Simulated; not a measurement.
Md III, 99 electrons, occupied as [Xe] 4f14 5d10 5f13 6p6 6f2 (not the ground configuration). Method: Dirac Kohn-Sham, LDA (Slater exchange, Perdew-Wang correlation), spin-unpolarised, spherical densities, finite nucleus; open shells fill j = l - 1/2 first; Fermi nuclear charge, rms radius 5.89 fm (estimated from 0.836 A^(1/3) + 0.57 fm); computed with a radial shooting solver on a logarithmic mesh with Libxc functionals. Some entries of the table are withheld. Estimate them.

| orbital | occ. | eigenvalue (hartree) | r(max) (bohr) | <1/r> (bohr^-1) |
|---|---|---|---|---|
| 1s1/2 | 2 | -5354.219 | 0.006785 | 146.2 |
| 2s1/2 | 2 | -1038.387 | 0.04186 | 37.86 |
| 2p1/2 | 2 | -1006.619 | 0.02891 | 37.97 |
| 2p3/2 | 4 | -780.5337 | 0.03910 | 25.41 |
| 3s1/2 | 2 | -270.4752 | 0.1189 | (1) |
| 3p1/2 | 2 | -255.4956 | 0.1092 | 13.54 |
| 3p3/2 | 4 | -202.1498 | 0.1292 | 10.20 |
| 3d3/2 | 4 | -178.4510 | 0.09853 | 10.11 |
| 3d5/2 | 6 | -168.2726 | 0.1037 | 9.508 |
| 4s1/2 | 2 | -73.27627 | 0.2635 | 5.837 |
| 4p1/2 | 2 | (2) | 0.2583 | 5.737 |
| 4p3/2 | 4 | (3) | 0.2961 | 4.589 |
| 4d3/2 | 4 | -40.56111 | (4) | 4.420 |
| 4d5/2 | 6 | -37.99157 | (5) | 4.207 |
| 4f5/2 | 6 | (6) | 0.2436 | 3.973 |
| 4f7/2 | 8 | (7) | 0.2480 | 3.893 |
| 5s1/2 | 2 | -17.81849 | 0.5343 | 2.661 |
| 5p1/2 | 2 | -14.88075 | (8) | 2.551 |
| 5p3/2 | 4 | -11.05746 | (9) | 2.107 |
| 5d3/2 | 4 | -6.75269 | 0.6539 | 1.888 |
| 5d5/2 | 6 | -6.18957 | 0.6773 | 1.801 |
| 6p1/2 | 2 | -2.55183 | 1.198 | 1.006 |
| 6p3/2 | 4 | -1.90938 | 1.401 | 0.8259 |
| 5f5/2 | 6 | -1.45078 | (10) | 1.311 |
| 5f7/2 | 7 | -1.36619 | (11) | 1.274 |
| 6f5/2 | 2 | -0.27310 | 4.226 | 0.2516 |
| 6f7/2 | 0 | -0.27090 | 4.281 | 0.2493 |

Answer. 
(1) 3s1/2 <1/r> (bohr^-1): 13.60
(2) 4p1/2 eigenvalue (hartree): -66.24630
(3) 4p3/2 eigenvalue (hartree): -51.69240
(4) 4d3/2 r(max) (bohr): 0.2825
(5) 4d5/2 r(max) (bohr): 0.2929
(6) 4f5/2 eigenvalue (hartree): -23.30445
(7) 4f7/2 eigenvalue (hartree): -22.58632
(8) 5p1/2 r(max) (bohr): 0.5441
(9) 5p3/2 r(max) (bohr): 0.6192
(10) 5f5/2 r(max) (bohr): 0.7947
(11) 5f7/2 r(max) (bohr): 0.8115

Timing: the calculation behind this took 0.22 s of wall time on one thread (processor not recorded).
